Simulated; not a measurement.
Rg, 111 electrons, occupied as [Rn] 5f14 6d10 7s1 (a chosen configuration; the ground configuration is not known). All-electron calculation, Dirac Kohn-Sham, BLYP, spin-unpolarised, spherical densities, finite nucleus; Fermi nuclear charge, rms radius 6.05 fm (estimated from 0.836 A^(1/3) + 0.57 fm). Program: a radial shooting solver on a logarithmic mesh with Libxc functionals.

Normalised radial functions P(r) = r R(r) (large component), r in bohr:

r           6p3/2
0.002288   0.0124
0.002685   0.0163
0.00315    0.0212
0.003727   0.0279
0.004373   0.0359
0.005132   0.0460
0.006071   0.0592
0.007124   0.0744
0.008361   0.0925
0.009811   0.1134
0.01161    0.1379
0.01362    0.1625
0.01598    0.1865
0.01891    0.2079
0.02219    0.2204
0.02604    0.2200
0.03056    0.2011
0.03614    0.1557
0.04242    0.0855
0.04978   -0.0083
0.05888   -0.1210
0.0691    -0.2215
0.08109   -0.2877
0.09516   -0.2904
0.1126    -0.2037
0.1321    -0.0399
0.155      0.1649
0.1834     0.3478
0.2152     0.4086
0.2525     0.3048
0.2963     0.0476
0.3506    -0.2908
0.4114    -0.5335
0.4828    -0.5701
0.5711    -0.3373
0.6702     0.0765
0.7865     0.5354
0.9229     0.8936
1.092      1.0642
1.281      1.0233
1.503      0.8425
1.779      0.5930
2.087      0.3714
2.449      0.2039
2.874      0.0973
3.4        0.0379
3.99       0.0130
4.682      0.0036
5.539      0.0007
6.5        0.0001
7.628      0.0000
8.951      0.0000
10.59      0.0000
12.43      0.0000

6p3/2: eigenvalue -48.044 eV, 4 radial nodes at r = 0.0491, 0.136, 0.304, 0.653 bohr, <r> = 1.27 bohr, 90 % of the charge inside 1.82 bohr.

Time and hardware: the run behind this took 0.32 s of wall time on one thread of Arm Neoverse N1. The host was shared with other jobs, which can slow a run.
